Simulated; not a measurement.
A set of 12 reactions (substitution), with CCSD(T)/CBS values in kJ/mol:

```csv
reaction,ΔE
`C=CCN[SiH3]` + `CCNCC` → `C=CCN(CC)CC` + `N[SiH3]`,-16.0
`CN[BH][GeH3]` + `CC[Si]O` → `CC[Si]OC` + `N[BH][GeH3]`,28.6
`c1ccc(-c2ccccc2)cc1` + `CCS` → `CCSc1ccccc1` + `c1ccccc1`,19.4
`[CH3][In]([F])[SeH]` + `[OH][Ti]([F])([Cl])[SeH]` → `C[O][Ti]([F])([Cl])[SeH]` + `[F][InH][SeH]`,68.5
`F[CH]([SiH3])[AlH][SH]` + H₂S → `FC([SiH3])S` + `[AlH2][SH]`,32.2
`FC(F)(F)CC(F)(F)F` + `OBCl` → `FC(F)(F)OBCl` + `CC(F)(F)F`,9.5
`CC1=CC(C(F)(F)F)=[O+][Ti-]([OH])([F])([Cl])[O]1` + `[OH][Ti]([OH])([Cl])[Cl]` → `CC1=CC(C(F)(F)F)=[O+][Ti-]([OH])([Cl])([Cl])[O]1` + `[OH][Ti]([OH])([F])[Cl]`,8.9
`CC(C)N` + `C[NH][Ga]([Cl])[Cl]` → `C[N](C)[Ga]([Cl])[Cl]` + `CCN`,38.4
`[CH3][Al]([NH2])[CH]=O` + `BB(C)O` → `BB(C)OC` + `[NH2][AlH][CH]=O`,95.9
`CCCSCC` + `CN[SiH]([SiH3])Cl` → `CN(C)[SiH]([SiH3])Cl` + `CCCSC`,29.0
`NC(F)[SiH3]` + H₂Se → `NC([SiH3])[SeH]` + H–F,-17.0
`CC(C)BO` + `NB(F)Cl` → `CC(C)NB(F)Cl` + `BO`,48.8
```

Gas-phase electronic energies from the program, PBE0-D4/def2-TZVP geometries. CBS: MP2 limit from def2 TZ/QZ plus the TZ coupled-cluster correction, frozen cores. This one scheme is used for every species. Functionals use def2-TZVPP. B3LYP here is the variant with VWN-RPA as its local correlation; programs differ in this. Elements past krypton have def2 core potentials. For Ga, Ge, In, Se, Ti outer-core shells are correlated without core-valence functions, which leaves a few kJ/mol of doubt a bond. Scalar relativity is left out up to krypton. Each species was taken in one conformer, which may not be the lowest.

Problem. Give the mean, mean absolute and largest difference (level minus CCSD(T)/CBS, kJ/mol) for: PBE-D4, r2SCAN-D4, PBE0-D4, B3LYP-D4, ωB97M-V, B2PLYP, r2SCAN, B3LYP, MP2/def2-TZVPP, SCS-MP2/def2-TZVPP, CCSD(T)/def2-TZVPP, HF/def2-QZVPP, MP2/CBS(def2), CCSD/CBS(def2). (Estimate.)

Solution. The calculation gave: 
```tsv
level	mean	mean absolute	largest
PBE-D4	-0.7	4.3	13.4
r2SCAN-D4	0.6	4.2	20.2
PBE0-D4	-0.2	3.3	10.9
B3LYP-D4	-1.5	5.5	18.0
ωB97M-V	0.8	3.1	18.4
B2PLYP	0.3	4.4	18.0
r2SCAN	1.1	4.7	22.0
B3LYP	1.4	7.1	31.0
MP2/def2-TZVPP	-0.8	2.4	-9.3
SCS-MP2/def2-TZVPP	-1.4	2.6	-4.8
CCSD(T)/def2-TZVPP	-0.8	2.4	-4.8
HF/def2-QZVPP	-0.1	11.9	36.5
MP2/CBS(def2)	0.0	3.6	-14.0
CCSD/CBS(def2)	0.9	1.4	4.2
```

The largest T1 diagnostic in the set is 0.024, for `[OH][Ti]([OH])([Cl])[Cl]` (customary mark 0.02).

CCSD(T)/CBS is a level of theory with its own doubt, and the functionals carry their triple-zeta basis error, so these figures describe this set and don't rank the functionals.

Wall-clock times of runs on species here (2 to 23 atoms): PBE-D4/def2-TZVPP single point (48 runs), 0.2 to 12 s each on 2 to 11 threads, plus one NVIDIA H100 GPU for 9 of the runs; B3LYP-D4/def2-TZVPP single point (48 runs), 0.25 to 15 s each on 2 to 11 threads, plus one NVIDIA H100 GPU for 9 of the runs; CCSD(T)/def2-QZVPP single point (8 runs), 0.75 s to 4.8 min each on 2 to 4 threads, plus one NVIDIA H100 GPU for one of the runs; PBE0-D4/def2-TZVP vibrational analysis (32 runs), 1.2 s to 9.1 min each on 2 to 8 threads, plus one NVIDIA H100 GPU for one of the runs. They ran on various AMD EPYC, Arm Neoverse and Intel Xeon processors (where recorded). Some hosts and some GPUs were shared, and the program was a development build.
